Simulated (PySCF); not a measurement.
C5H5, doublet, at a GFN2-xTB geometry; CASSCF(5,4)/6-31G in PySCF.

Starting point, a job that works:

Here is a job for PySCF.
```python
from pyscf import gto, scf, mcscf
import numpy

mol = gto.Mole()
mol.atom = '''
    C     0.63247678    1.00549904   -0.40434243
    C    -0.64758030    1.06107182   -0.07148220
    C    -1.05207362   -0.33036410    0.36090121
    C     0.21810207   -1.11111415    0.19911263
    C     1.19508834   -0.30933061   -0.25098041
    H    -1.32268032    1.89341165   -0.08241413
    H    -1.40418739   -0.33547311    1.39418448
    H    -1.85338050   -0.72164903   -0.26877166
    H     0.28980939   -2.16028924    0.42338536
    H     2.21435925   -0.57057233   -0.46563683
'''
mol.basis = '6-31g'
mol.spin = 1
mol.verbose = 4
mol.build()

mf = scf.ROHF(mol)
mf.kernel()
mc = mcscf.CASSCF(mf, 4, 5)
mc.fix_spin_(ss=0.75)
mc.kernel()
occ = numpy.linalg.eigvalsh(mc.fcisolver.make_rdm1(mc.ci, mc.ncas, mc.nelecas))[::-1]
ss = mc.fcisolver.spin_square(mc.ci, mc.ncas, mc.nelecas)[0]
print('natural occupations', occ.round(4), ' <S^2>', round(ss, 4))
```

It converges to -192.08879 Eh.

Edit:
```diff
 mf.kernel()
-mc = mcscf.CASSCF(mf, 4, 5)
+mc = mcscf.CASSCF(mf, 5, 4)
 mc.fix_spin_(ss=0.75)
```

**Question.** What does the program do after this edit?

**Answer.** The numbers of orbitals and electrons are swapped; PySCF takes orbitals first. The run stops with an error: `AssertionError`.

Edit:
```diff
 mf.kernel()
-mc = mcscf.CASSCF(mf, 4, 5)
+mc = mcscf.CASSCF(mf, 4, 6)
 mc.fix_spin_(ss=0.75)
```

**Question.** What happens when this is run?

**Answer.** The active electrons leave an odd number for the core. The run stops with an error: `AssertionError`.
